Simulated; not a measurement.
Results of a calculation; reference values are marked as such.
Q: Isoelectronic series with 10 electrons, each ion in its NIST ground configuration. Level of theory: scalar-relativistic Kohn-Sham, PBE, spin-polarised, spherical densities, point nucleus (a radial shooting solver on a logarithmic mesh with Libxc functionals). Total energies (hartree) and orbital eigenvalues (eV) (* marks an orbital that is empty in some or all of the ions):

| ion | configuration | E (hartree) | 3p* | 3s* | 2p | 2s | 1s |
|---|---|---|---|---|---|---|---|
| Pu84+ | [Ne] | -19043.4382 | -11814.15 | -12980.86 | -27412.33 | -31446.52 | -131275.4 |
| Bk87+ | [Ne] | -20511.9965 | -12708.58 | -14063.62 | -29459.36 | -34153.26 | -141778.7 |
| Lr93+ | [Ne] | -23712.1780 | -14614.20 | -16444.29 | -33816.85 | -40177.52 | -164890.4 |
| Sg96+ | [Ne] | -25460.1041 | -15627.27 | -17756.78 | -36131.28 | -43544.60 | -177652.5 |
| Mt99+ | [Ne] | -27320.6193 | -16681.82 | -19163.24 | -38538.96 | -47191.59 | -191352.1 |

Estimate the row of Fm90+ ([Ne]).

A: E (hartree) -22065.7888; 3p* -13641.63; 3s* -15215.91; 2p -31593.56; 2s -37056.18; 1s -152960.7.

Run times: 6 timed runs behind this took 0.14 to 5.3 s of wall time each (median 0.14 s), on one thread of Arm Neoverse N1. The hosts were shared with other jobs.
